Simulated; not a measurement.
Reactions of `[OH][Ge][Cl]`.

Program: an electronic-structure code. Geometries: PBE0-D4/def2-TZVP. ΔE: electronic, gas phase. CCSD(T)/CBS adds triple-zeta CCSD(T) − MP2 to the extrapolated MP2 energy (def2 sets, frozen cores). This one scheme is used for every species. Functionals use def2-TZVPP. B3LYP here is the variant with VWN-RPA as its local correlation; programs differ in this. For Ge outer-core shells are correlated without core-valence functions, which leaves a few kJ/mol of doubt a bond. Scalar relativity is left out up to krypton. One conformer a species, not always the lowest.

```json
{"reaction": "`[OH][Ge][Cl]` + CH₃OH → `C[O][Ge][Cl]` + H₂O", "MP2/CBS(def2) (kcal/mol)": "-2.1", "CCSD(T)/def2-SVP (kcal/mol)": "-1.2", "B3LYP-D4 (kcal/mol)": "-1.3", "CCSD/CBS(def2) (kcal/mol)": "-1.1"}
{"reaction": "`[OH][Ge][Cl]` + H–F → `[OH][Ge][F]` + HCl", "MP2/CBS(def2) (kcal/mol)": "2.9", "CCSD(T)/def2-SVP (kcal/mol)": "-2.1", "B3LYP-D4 (kcal/mol)": "1.1", "CCSD/CBS(def2) (kcal/mol)": "1.6"}
{"reaction": "`[OH][Ge][Cl]` + `CNC` → `C[N](C)[Ge][OH]` + HCl", "MP2/CBS(def2) (kcal/mol)": "13.8", "CCSD(T)/def2-SVP (kcal/mol)": "12.4", "B3LYP-D4 (kcal/mol)": "16.4", "CCSD/CBS(def2) (kcal/mol)": "15.5"}
{"reaction": "`[OH][Ge][Cl]` + NH₃ → `[NH2][Ge][Cl]` + H₂O", "MP2/CBS(def2) (kcal/mol)": "4.1", "CCSD(T)/def2-SVP (kcal/mol)": "5.1", "B3LYP-D4 (kcal/mol)": "5.8", "CCSD/CBS(def2) (kcal/mol)": "4.3"}
```

(1) Give the CCSD(T)/CBS values in the same order. (Estimate.)

Largest T1 diagnostic: 0.015, for `[OH][Ge][F]`.

Answers

(1) Computed: -1.6, 1.9, 14.3, 4.3 kcal/mol.

Wall times of runs on species here (2 to 12 atoms): CCSD(T)/def2-SVP single point (11 runs), 0.1 to 11 s each; B3LYP-D4/def2-TZVPP single point (11 runs), 0.25 to 4.8 s each; CCSD(T)/def2-TZVPP single point (11 runs), 0.25 s to 4.7 min each; PBE0-D4/def2-TZVP vibrational analysis (11 runs), 0.8 s to 3 min each. They ran on 2 to 4 threads of various AMD EPYC and Arm Neoverse processors (where recorded). Some hosts were shared, so the times are rough. The program was a development build.
